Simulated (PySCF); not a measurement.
## Working out the ionisation energy of I⁺

I⁺ [Kr] 4d10 5s2 5p4 (3P) → I²⁺ [Kr] 4d10 5s2 5p3 (4S). All numbers are calculated (PySCF 2.14, a scalar-relativistic core potential, in def2-TZVPPD with the def2 core potential (28 electrons) (7s6p4d2f, 59 functions)). Frozen: 4s2 4p6 4d10. Energies in hartree (1 hartree = 27.21139 eV):

| part | I⁺ (lower) | I²⁺ (upper) |
| --- | --- | --- |
| UHF | -296.307730 | -295.657861 |
| CCSD correlation | -0.105669 | -0.078956 |
| (T) | -0.002851 | -0.002028 |

Question: What does Hartree-Fock give?

Answer: (-295.657861) − (-296.307730) = 0.649869 hartree = 17.684 eV.

Question: What do CCSD and CCSD(T) give?

Answer: The CCSD correlation energies differ by 0.026713 hartree = 0.727 eV and the triples by 0.000823 hartree = 0.022 eV, so CCSD gives 18.411 eV and CCSD(T) 18.433 eV.

Measured between the centres of the two terms (NIST): 18.750 eV, so CCSD(T) (valence) is off by -0.317 eV.

What remains against the reference includes basis incompleteness, the frozen core and higher excitations.
